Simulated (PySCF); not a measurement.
Telling isomers of C$_{6}$H$_{9}$NO apart by NMR

- GFN2-xTB structure
- shieldings: GIAO PBE0/pcSseg-1
- run in PySCF
- one computed conformer, relativity neglected, fast rotation and ring inversion assumed for equivalent nuclei, isolated molecule

Scale: $^{1}$H (31.72 ppm) and $^{13}$C (186.93 ppm) against TMS (reference shieldings calculated alike). Where no couplings were computed, multiplicities follow the n + 1 count of equivalent neighbours, and m marks all less simple cases (inequivalent or close neighbours, rings, F or P nearby). Acid and N–H amide carbonyl carbons lie up to 10 ppm further downfield in solution (hydrogen bonding). Shifts are as computed. Against solution values, carbons near 30 ppm lie about +3 ppm off and those near 130 ppm about +5 ppm. Of 1211 compounds with measured shifts, 218 miss one by over three times the rms of a fit or turn the order of signals round; such compounds aren't used in these exercises. Groups on amide-type nitrogens are kept apart (slow C–N rotation). OH and NH positions are gas-phase values without hydrogen bonding to other molecules.

(1) Tabulate the signals of `C=CC(C=C)C(N)=O`, `CC1=C[C@H](NC=O)C1` and their relative energies.

(2) What is the quickest way to tell C=CC(C=C)C(N)=O from CC1=C[C@H](NC=O)C1?

Results:

(1) 
| SMILES | carbon types | δC | δH | E rel. (kcal/mol) |
| --- | --- | --- | --- | --- |
| C=CC(C=C)C(N)=O | 1×C 3×CH 2×CH2 | 172.9, 147.9, 119.9, 66.6 | 6.51 (m, 2H), 5.28 (m, 2H), 5.28 (m, 2H), 4.83 (br, 1H), 4.33 (br, 1H), 2.95 (t, 1H) | 0.0 |
| CC1=C[C@H](NC=O)C1 | 1×C 3×CH 1×CH2 1×CH3 | 159.6, 159.2, 138.9, 45.8, 44.9, 19.7 | 8.18 (d, 1H), 5.99 (d, 1H), 5.40 (m, 1H), 4.38 (br, 1H), 2.99 (m, 1H), 2.07 (m, 1H), 1.95 (s, 3H) | 1.9 |

Energies are electronic energies at PBE0/pcSseg-1 on these geometries, without zero-point or thermal terms, each for the one conformer computed, which needn't be the lowest.

(2) Count the carbon signals: 4 against 6. The first has a terminal =CH2 carbon at 119.9 ppm, the second an allylic sp3 CH2 at 45.8 ppm. Their most deshielded carbons lie at 172.9 and 159.6 ppm. In the proton spectra the most deshielded non-exchanging signals are 6.51 (m, 2H) and 8.18 (d, 1H).

Cost: of two timed runs behind this (PBE0/pcSseg-1 NMR shielding; inputs of 17 atoms), the shorter took 26 s of wall time and the longer 29 s, on one thread of Intel Xeon Platinum 8375C or Intel Xeon Platinum 8488C. The hosts were shared with other jobs.
